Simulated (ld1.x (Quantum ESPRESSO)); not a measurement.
Scattering properties, PAW potential for aluminium (Al)

ld1.x (Quantum ESPRESSO) 7.5 input, shortened:

```
&input
   title='Al', zed=13., rel=1, dft='PBE', iswitch=3,
   config='[Ne] 3s2 3p1'
 /
 &inputp
   pseudotype=3, lpaw=.true., tm=.true., lloc=-2, rcloc=2.70,
   nlcc=.true., rcore=2.05,
   which_augfun='PSQ', rmatch_augfun_nc=.true.
 /
4
3S  1  0   2.00   0.00  1.95  2.30  0.0
3S  1  0   0.00   0.55  1.95  2.30  0.0
3P  2  1   1.00   0.00  2.55  3.25  0.0
3P  2  1   0.00   2.85  2.55  3.25  0.0
 &test
   configts(1)='3s2 3p1'
 /
```

The phase is arctan(r·u′/u) with u = r·R(r), unwrapped; energies in Ry, scanned from -3 to 5 Ry. A pole is an energy at which the radial function vanishes at the test radius. The pseudo phase is shifted by a multiple of π to meet the all-electron one at the reference energy, and phase errors are pseudo minus all-electron; the curves can meet again beyond the range given. Levels narrower than the energy grid can be missing from the lists of poles.

```
channel  radius (bohr)  reference energy (Ry)  poles, all-electron  poles, pseudo  unbroken range about the reference energy with phases within 0.05 rad  phase error 1 Ry above the reference energy (rad)
      s           3.55                  -0.57          -0.24, 3.23    -0.24, 3.21                                                              below 4.8                                             +0.000
      p           3.55                  -0.20           0.37, 3.78     0.38, 3.80                                                              below 1.6                                             +0.009
```

Phases in the p channel:

```tsv
E (Ry)	all-electron	pseudo
-3.00	1.398	1.400
-2.76	1.390	1.391
-2.52	1.380	1.381
-2.28	1.368	1.370
-2.04	1.354	1.356
-1.80	1.336	1.338
-1.56	1.312	1.315
-1.32	1.280	1.283
-1.08	1.231	1.234
-0.84	1.148	1.151
-0.60	0.966	0.970
-0.36	0.338	0.341
-0.12	-0.985	-0.984
0.12	-1.413	-1.410
0.36	-1.567	-1.562
0.60	-1.658	-1.651
0.84	-1.735	-1.726
1.08	-1.821	-1.808
1.32	-1.950	-1.929
1.56	-2.212	-2.169
1.80	-2.927	-2.836
2.04	-3.914	-3.876
2.28	-4.309	-4.302
2.52	-4.470	-4.468
2.76	-4.555	-4.555
3.00	-4.610	-4.610
3.24	-4.650	-4.649
3.48	-4.681	-4.679
3.72	-4.707	-4.704
3.96	-4.730	-4.727
4.20	-4.753	-4.748
4.44	-4.777	-4.769
4.68	-4.803	-4.792
4.92	-4.834	-4.819
```

Cost: the calculation behind this took 0.85 s of wall time on one thread (processor not recorded).
